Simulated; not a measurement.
Gas-phase electronic energies from the program, PBE0-D4/def2-TZVP geometries. CBS: MP2 limit from def2 TZ/QZ plus the TZ coupled-cluster correction, frozen cores. This one scheme is used for every species. DFT in def2-TZVPP. B3LYP here is the variant with VWN-RPA as its local correlation; programs differ in this. HSE06 is defined as in plane-wave codes. One conformer a species, not always the lowest.

Reaction (cleavage of the B–Si bond): `BB[SiH3]` + `C[SiH](O)F` → `BBO[SiH](C)F` + SiH₄

| level | ΔE (kJ/mol) | difference from CCSD(T)/CBS |
| --- | --- | --- |
| LDA (SPW92) | -103.9 | 19.2 |
| PBE-D4 | -102.4 | 20.7 |
| revPBE-D4 | -103.4 | 19.7 |
| BLYP-D4 | -118.8 | 4.3 |
| r2SCAN-D4 | -111.4 | 11.7 |
| PBE0-D4 | -110.1 | 13.0 |
| B3LYP-D4 | -123.7 | -0.6 |
| r2SCANh-D4 | -113.7 | 9.4 |
| r2SCAN0-D4 | -116.9 | 6.2 |
| HSE06-D4 | -109.9 | 13.2 |
| CAM-B3LYP-D4 | -130.5 | -7.4 |
| ωB97X-V | -123.0 | 0.1 |
| ωB97M-V | -124.1 | -1.0 |
| PBE-QIDH | -120.8 | 2.3 |
| PBE | -101.8 | 21.3 |
| revPBE | -101.0 | 22.1 |
| BLYP | -117.9 | 5.2 |
| r2SCAN | -110.9 | 12.2 |
| B3LYP | -123.1 | 0.0 |
| r2SCANh | -113.2 | 9.9 |
| r2SCAN0 | -116.3 | 6.8 |
| HSE06 | -109.3 | 13.8 |
| BHLYP | -132.7 | -9.6 |
| CAM-B3LYP | -129.8 | -6.7 |
| LC-ωPBE | -117.8 | 5.3 |
| RPA@PBE/def2-TZVPP | -131.9 | -8.8 |
| HF/def2-SVP | -157.6 | -34.5 |
| MP2/def2-SVP | -151.1 | -28.0 |
| CCSD/def2-SVP | -148.2 | -25.1 |
| CCSD(T)/def2-SVP | -148.1 | -25.0 |
| HF/def2-TZVPP | -146.4 | -23.3 |
| MP2/def2-TZVPP | -130.5 | -7.4 |
| SCS-MP2/def2-TZVPP | -135.4 | -12.3 |
| CCSD/def2-TZVPP | -128.3 | -5.2 |
| HF/def2-QZVPP | -147.6 | -24.5 |
| MP2/def2-QZVPP | -128.9 | -5.8 |
| SCS-MP2/def2-QZVPP | -133.8 | -10.7 |
| HF/CBS(def2) | -147.7 | -24.6 |
| MP2/CBS(def2) | -127.1 | -4.0 |
| CCSD/CBS(def2) | -124.9 | -1.8 |
| CCSD(T)/CBS | -123.1 | 0 |

**Question.** What do rigid-rotor, harmonic-oscillator terms from PBE0-D4/def2-TZVP frequencies (298.15 K, 1 bar) make of the CCSD(T)/CBS value? (Estimate.)

**Answer.** The program gave: ΔZPE = -3.1 kJ/mol, ΔH = -125.9 kJ/mol, ΔS = -33 J/(mol·K), ΔG = -116.0 kJ/mol. Modes under 50 cm⁻¹ make the entropy rough.

Largest T1 diagnostic among the species: 0.015.

From BLYP to BHLYP (50 % exact exchange), in def2-TZVPP and without D4, ΔE moves by −14.8 kJ/mol. In def2-TZVPP, CCSD(T) changes the Hartree–Fock value by +19.9 kJ/mol (the triples alone add +1.9 kJ/mol) and MP2 changes it by +15.9 kJ/mol.

CCSD(T)/CBS has its own doubt, a few kJ/mol and more with outer-core shells, so smaller differences from it don't rank the levels.

Wall times of runs on species here (5 to 13 atoms): BLYP-D4/def2-TZVPP single point (4 runs), 0.5 to 2.9 s each on 2 to 4 threads; CCSD(T)/def2-SVP single point (4 runs), 0.15 to 13 s each on 2 to 4 threads; r2SCAN0-D4/def2-TZVPP single point (4 runs), 1.1 to 8.5 s each on 2 to 4 threads; wB97X-V/def2-TZVPP single point (4 runs), 1.9 to 13 s each on 2 to 4 threads; CCSD(T)/def2-QZVPP single point, 12 s on 2 threads; PBE0-D4/def2-TZVP vibrational analysis (4 runs), 9 s to 3.7 min each on 2 to 4 threads. They ran on Arm Neoverse V1 or Intel Xeon Platinum 8581C (where recorded). Some hosts were shared, and the program was a development build.
